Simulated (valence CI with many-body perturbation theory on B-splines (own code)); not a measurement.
The numbers below are computed, except where a source is named.
## A CI+MBPT run for No79+

Level of theory: configuration interaction combined with many-body perturbation theory (CI+MBPT): five valence electrons over a frozen Dirac-Fock core [Ar], a basis of 7 s, 7 p, 8 d, 6 f, 4 g, 1 h functions for each j, with the one-electron correlation potential Σ1 (screened to all orders), the two-electron term Σ2, the three-electron term Σ3, Breit, model QED; selected single and double excitations, second order for the rest (own B-spline code, finite nucleus).

Command, and the settings that its task file holds:

```sh
python run_cv.py task.json out
```

```
atom No  Z=102  mass_number=259  rms_radius_fm=5.8989
core [Ar]
valence 3d5
avg = 1
basis = M
breit = 1
cap = 40000
capref = 1200
cscale = 1
de = 0.0
dress = 0
eps = 2e-08
h = 0.27
hh = 1
l2 = 3
lcore = 6
maxit = 60
n2 = 5
natural = 1
nlev = 45
nno = [4, 4, 5, 4, 3, 1]
nroot = 26
nsp = [3, 3, 3, 2, 1, 0]
pt2 = 1
qed = 1
rpa = 1
s1 = 1
s2 = 1
s3 = 1
screen = 1
tol = 2e-05
```

**Question.** Roughly how long does this run take on one core of Arm Neoverse V2, and how much memory?

**Answer.** 64 s on 1 thread of Arm Neoverse V2, with other jobs on the host, peak memory 1.1 GiB.

Log. The first blocks belong to the next ion, which gives the ionisation energy. Fields: 2J, parity (1 odd), roots, reference size, generating configurations, candidates as configurations/state functions, variational space P, stored matrix elements, Davidson steps; e2 is the range of second-order energies in hartree. The first line gives the box (bohr), its intervals, the orbitals and the steps of their self-consistent field. Window is the range of levels sought, series limit the energy at which the first omitted orbital would enter, core excitation an estimate of the first excitation out of the core, left out the lowest levels not solved, and shifts from estimates the range by which levels moved from their first estimate, all in cm⁻¹.

```
rmax 1.4 intervals 54 orbitals 59 references ['3d5', '3d4 4s', '3d4 4p'] scf 3 t 0.7
2J=0 par=0 roots 2 ref 17 generators 2 cand 2409/4463 P 1546/2841 nnz 1.6e+06 it 4
2J=0 par=0 roots 2 ref 17 generators 4 cand 876/1639 P 1920/3622 nnz 2.6e+06 it 3
   second order: generators 4 cand 502/858 e2 -0.00001 -0.00000
reference levels 902, estimated 10, window 3019797 1/cm; series limit 64779321, core excitation 3915786
2J=5 par=0 roots 3 ref 81 generators 3 cand 3212/42516 P 745/7978 nnz 1.7e+07 it 5
2J=5 par=0 roots 3 ref 81 generators 4 cand 2726/37114 P 1834/23259 nnz 1.2e+08 it 8
   second order: generators 5 cand 3319/66799 e2 -0.00021 -0.00007
2J=11 par=0 roots 1 ref 35 generators 1 cand 2050/27733 P 732/7997 nnz 1.7e+07 it 4
2J=11 par=0 roots 1 ref 35 generators 3 cand 2408/28257 P 1709/20464 nnz 1e+08 it 5
   second order: generators 3 cand 1431/15790 e2 -0.00005 -0.00005
2J=7 par=0 roots 2 ref 72 generators 2 cand 3239/45043 P 581/7999 nnz 1.7e+07 it 4
2J=7 par=0 roots 2 ref 72 generators 3 cand 2836/39609 P 1589/23044 nnz 1.3e+08 it 5
   second order: generators 3 cand 1828/24564 e2 -0.00018 -0.00017
2J=3 par=0 roots 2 ref 67 generators 2 cand 3196/32874 P 773/7994 nnz 1.6e+07 it 4
2J=3 par=0 roots 2 ref 67 generators 3 cand 2668/27433 P 1947/22529 nnz 1.1e+08 it 5
   second order: generators 4 cand 3176/57742 e2 -0.00005 -0.00003
2J=9 par=0 roots 1 ref 56 generators 2 cand 3119/41470 P 596/7991 nnz 1.8e+07 it 4
2J=9 par=0 roots 1 ref 56 generators 2 cand 2723/36032 P 1556/22530 nnz 1.2e+08 it 5
   second order: generators 3 cand 1763/21493 e2 -0.00011 -0.00011
2J=1 par=0 roots 1 ref 39 generators 2 cand 2873/17002 P 1279/8000 nnz 1.5e+07 it 4
2J=1 par=0 roots 1 ref 39 generators 2 cand 2023/11539 P 1979/13038 nnz 3.9e+07 it 4
   second order: generators 2 cand 1323/6501 e2 -0.00003 -0.00003
left out: unestimated 5001311, estimated none, shifts from estimates -425 to 105
operators 1.1
```

The Davidson iterations converged.

No measured spectrum was set against this ion. As an estimate, large intervals hold to a few tenths of a per cent, small ones and those within an open d or f shell to about a per cent. The list stops below the first excitations out of the core. Only levels of the ground parity were solved; by the run's estimate the other parity begins above the list, which can be wrong where configurations are misplaced.

| Quantity | Value |
| --- | --- |
| Valence energy | -2085.298 hartree |
| Ionisation energy | 10662 eV (NIST: 10660 ± 140 eV (theoretical)) |
| Reference configurations for the orbitals | 3d5, 3d4 4s, 3d4 4p |
| Radial orbitals | 59 |
| Box radius | 1.433 bohr |
| Largest variational space | 23259 |
| Lowest levels | (3d3/2^4 3d5/2) J=5/2 0.000, (3d3/2^3 3d5/2^2) J=5/2 [a] 22.330, (3d3/2^3 3d5/2^2) J=11/2 23.376, (3d3/2^3 3d5/2^2) J=7/2 [a] 23.430, (3d3/2^3 3d5/2^2) J=3/2 [a] 23.789, (3d3/2^3 3d5/2^2) J=9/2 24.181, (3d3/2^3 3d5/2^2) J=5/2 [b] 24.737, (3d3/2^3 3d5/2^2) J=7/2 [b] 25.162, (3d3/2^3 3d5/2^2) J=1/2 25.480, (3d3/2^3 3d5/2^2) J=3/2 [b] 27.518 Ry |

Levels are named by their leading jj configuration (3d3/2^4 stands for four electrons in 3d with j = 3/2), which in mixed levels can hold well under half, so a name can repeat and another be missing. Letters in brackets count levels of one name in rising energy.
